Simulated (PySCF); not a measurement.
Isomers of C8H11P, from PBE0-D3(BJ)/def2-SVP geometry optimisation, gas phase (PySCF 2.14.0). One conformer each, no zero-point energy, no frequencies.

Question: Which isomer lies lowest at this level?
A. `[CH2:1]=[CH:2][P:3]1[CH:4]=[CH:5][CH:6]([CH3:7])[CH:8]=[CH:9]1` with C1–C2–P3–C4 129°, C2–P3–C4–C5 120°, C4–C5–C6–C7 110°, C5–C6–C8–C9 16°, C2–P3–C9–C8 -120°: A = 3500, B = 841.4, C = 756.7 MHz, dipole 1.27 D
B. `[CH:1]#[C:2][CH2:3][P:4]1[CH2:5][CH2:6][CH:7]=[C:8]1[CH3:9]` with C2–C3–P4–C5 -165°, C3–P4–C5–C6 82°, P4–C5–C6–C7 20°, C5–C6–C7–C8 -15°, C3–P4–C8–C7 -90°: A = 2119, B = 1098, C = 870.2 MHz, dipole 1.65 D
C. `[CH2:1]=[CH:2][c:3]1[cH:4][pH:5][c:6]([CH3:7])[c:8]1[CH3:9]` with C1–C2–C3–C4 -28°: A = 2165, B = 1106, C = 749.4 MHz, dipole 1.21 D
D. `[CH3:1][CH:2]([CH3:3])[c:4]1[cH:5][cH:6][cH:7][cH:8][p:9]1` with C1–C2–C4–C5 -122°: A = 2581, B = 1014, C = 862.3 MHz, dipole 1.45 D

Answer: D. That is `CC(C)c1ccccp1`, 27.3 kcal/mol below the next.

```tsv
SMILES	mapped SMILES	E (Eh)	relative (kcal/mol)	relative (kJ/mol)	dipole (D)
CC(C)c1ccccp1	[CH3:1][CH:2]([CH3:3])[c:4]1[cH:5][cH:6][cH:7][cH:8][p:9]1	-652.00587	0.0	0.0	1.45
C=Cc1c[pH]c(C)c1C	[CH2:1]=[CH:2][c:3]1[cH:4][pH:5][c:6]([CH3:7])[c:8]1[CH3:9]	-651.96236	27.3	114.2	1.21
C=CP1C=CC(C)C=C1	[CH2:1]=[CH:2][P:3]1[CH:4]=[CH:5][CH:6]([CH3:7])[CH:8]=[CH:9]1	-651.94457	38.5	160.9	1.27
C#CCP1CCC=C1C	[CH:1]#[C:2][CH2:3][P:4]1[CH2:5][CH2:6][CH:7]=[C:8]1[CH3:9]	-651.92405	51.3	214.8	1.65
```

As drawn, the lowest has an aromatic ring, which the highest lacks; the highest has a C≡C bond and a C=C bond outside aromatic rings, which the lowest lacks.

Time and hardware: 4 timed runs behind this (PBE0-D3(BJ)/def2-SVP geometry optimisation; inputs of 20 atoms) needed 1.7 to 5.5 min of wall time each, on one thread of Arm Neoverse V1 or Arm Neoverse V2 (where recorded). Some hosts were shared with other jobs, which can slow a run.
